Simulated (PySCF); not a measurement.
C8H9, charge +1, singlet, geometry from GFN2-xTB (a state made from the parent by changing its charge). Base run: R2SCAN/STO-3G (PySCF).

Geometry (Å):
```xyz
17

C     -2.8446     0.0465     0.0406
C     -1.4848     0.0223     0.0224
C     -0.7672    -1.1242    -0.4694
C      0.5948    -1.1371    -0.4847
C      1.3386    -0.0294    -0.0183
C      2.8049    -0.0404    -0.0393
C      0.6474     1.1071     0.4663
C     -0.7127     1.1434     0.4911
H     -3.4291    -0.7901    -0.3112
H     -3.3892     0.9037     0.4066
H     -1.3327    -1.9729    -0.8245
H      1.1259    -2.0017    -0.8546
H      3.2116    -1.0155    -0.2921
H      3.2089     0.2984     0.9164
H      3.1621     0.6872    -0.7750
H      1.2214     1.9510     0.8201
H     -1.2372     2.0110     0.8627
```
Charge +1, spin multiplicity 1.
All else is at PySCF's defaults.
Base energy -306.09844 Eh.

Variants of this job, named by their change:

```json
[
 {"change": "base", "ΔE vs base (eV)": "0.00", "<S^2>": "0.000", "SCF cycles": "10", "outcome": "converged"},
 {"change": "charge = 1; multiplicity = 3; reference = restricted open-shell", "ΔE vs base (eV)": "-", "<S^2>": "-", "SCF cycles": "50", "outcome": "not converged"},
 {"change": "charge = 2; multiplicity = 4", "ΔE vs base (eV)": "16.21", "<S^2>": "3.761", "SCF cycles": "14", "outcome": "converged"},
 {"change": "charge = 0; multiplicity = 2", "ΔE vs base (eV)": "-5.35", "<S^2>": "0.820", "SCF cycles": "14", "outcome": "converged"},
 {"change": "reference = unrestricted", "ΔE vs base (eV)": "0.00", "<S^2>": "0.000", "SCF cycles": "12", "outcome": "converged"},
 {"change": "charge = 3; multiplicity = 1", "ΔE vs base (eV)": "-", "<S^2>": "-", "SCF cycles": "50", "outcome": "not converged"},
 {"change": "charge = 2; multiplicity = 2", "ΔE vs base (eV)": "13.99", "<S^2>": "0.775", "SCF cycles": "21", "outcome": "converged"},
 {"change": "charge = 2; multiplicity = 2; reference = restricted open-shell", "ΔE vs base (eV)": "-", "<S^2>": "-", "SCF cycles": "50", "outcome": "not converged"},
 {"change": "charge = 2; multiplicity = 4; reference = restricted open-shell", "ΔE vs base (eV)": "16.28", "<S^2>": "3.750", "SCF cycles": "14", "outcome": "converged"},
 {"change": "charge = 0; multiplicity = 2; reference = restricted open-shell", "ΔE vs base (eV)": "-5.20", "<S^2>": "0.750", "SCF cycles": "10", "outcome": "converged"},
 {"change": "charge = 1; multiplicity = 3", "ΔE vs base (eV)": "2.37", "<S^2>": "2.051", "SCF cycles": "20", "outcome": "converged"},
 {"change": "charge = 1; multiplicity = 5", "ΔE vs base (eV)": "7.14", "<S^2>": "6.031", "SCF cycles": "13", "outcome": "converged"}
]
```

Open shells are given as the SCF converged; they aren't shown to be the lowest states, and a large step between rows can be another state.

All states are at the same geometry, so the differences are vertical. Another spin state of an ion may lie lower. Anions depend strongly on diffuse functions, and one that lies above the neutral species isn't bound at this level. A row whose <S^2> is well above S(S+1) is a mixture of spin states.
